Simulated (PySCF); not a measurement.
Radial density of At+ (astatine, charge +1)

r2SCAN, [Xe] 4f14 5d10 6s2 6p4, high-spin 3P determinant. Computed with PySCF 2.14 in aug-cc-pwCVTZ-DK3 (11s10p8d5f1g, 125 functions), with scalar relativity by spin-free X2C-1e.

```csv
r (bohr),4πr²ρ (e/bohr),4πr²(ρα − ρβ)
0.0145,111.5,0.0106
0.0244,112.1,0.0247
0.0411,159.4,0.0208
0.0691,135.8,-0.0047
0.116,148.8,0.0448
0.196,103.4,-0.0022
0.329,105.8,0.0776
0.553,44.58,0.1021
0.931,24.87,0.0216
1.57,7.543,0.6458
2.63,2.428,0.9062
4.43,0.1873,0.0774
7.45,0.0009867,0.0003
```

Densities and radii are taken from the X2C orbitals without a picture-change correction, which distorts them close to the nucleus.

Spin-orbit coupling is strong in this species (close to jj coupling), so the high-spin LS determinant is a model state, not a physical level.

Q: Where is the radial spin density 4πr²(ρα − ρβ) most negative, and why is it negative at all?

A: Around r = 0.0691 bohr, down to -0.0047 e/bohr: exchange with the open shell polarises the paired shells in an unrestricted calculation.
